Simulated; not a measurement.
Reactions of C3H10SSi (`CCC[SiH2]S`).

Gas-phase electronic energies from the program, PBE0-D4/def2-TZVP geometries. CCSD(T)/CBS is the MP2 limit (def2-TZVPP, def2-QZVPP) plus CCSD(T) − MP2 in def2-TZVPP, frozen cores. This one scheme is used for every species, atoms too. DFT in def2-TZVPP. No spin–orbit coupling; open shells (•) take unrestricted orbitals. Spin–orbit coupling would lower the free atoms: a little for C, S, Si. For K, Se outer-core shells are correlated without core-valence functions, so the limit isn't a true one: a few kJ/mol of doubt a bond, and 10 to 20 or more in all where bonds break to atoms. Scalar relativity is left out up to krypton. Each species was taken in one conformer, which may not be the lowest.

| reaction | CCSD(T)/CBS(def2) (kJ/mol) |
| --- | --- |
| `CCC[SiH2]S` → 3 C• + 10 H• + S• + Si• | 5439 |
| `CCC[SiH2]S` + fluoromethane → `FC[SiH2]S` + propane | 17 |
| `CCC[SiH2]S` → `CCCS` + `[SiH2]` | ? |
| `CCC[SiH2]S` + `[KH]` → `[CH3][K]` + `CC[SiH2]S` | ? |
| `CCC[SiH2]S` → propane + `[SiH]S` | 160 |
| `CCC[SiH2]S` → `[CH2]` (triplet) + `CC[SiH2]S` | ? |
| `CCC[SiH2]S` + `N[SiH3]` → `[SiH3]N[SiH2]S` + propane | -71 |
| `CCC[SiH2]S` + acetonitrile → `CCCCC#N` + `[SiH3]S` | 38 |
| `CCC[SiH2]S` + H₂Se → `S[SiH2][SeH]` + propane | -66 |
| `CCC[SiH2]S` + HCl → `CCC[SiH2]Cl` + H₂S | -41 |

(1) Fill in the missing values. (Estimate.)

Largest T1 diagnostic: 0.017, for `[KH]`.

Results:

(1) Computed: `CCC[SiH2]S` → `CCCS` + `[SiH2]`: +338.3 kJ/mol; `CCC[SiH2]S` + `[KH]` → `[CH3][K]` + `CC[SiH2]S`: -3.3 kJ/mol; `CCC[SiH2]S` → `[CH2]` (triplet) + `CC[SiH2]S`: +438.5 kJ/mol.

Wall-clock times of runs on species here (2 to 15 atoms): PBE0-D4/def2-TZVPP single point (21 runs), 0.2 to 4.4 s each on 2 to 4 threads, plus one NVIDIA H100 GPU for 2 of the runs; MP2/def2-QZVPP single point (10 runs), 3.8 to 37 s each on 2 to 4 threads, plus one NVIDIA H100 GPU for 2 of the runs. They ran on various AMD EPYC, Arm Neoverse and Intel Xeon processors (where recorded). Some hosts and some GPUs were shared with other jobs. The program was a development build.
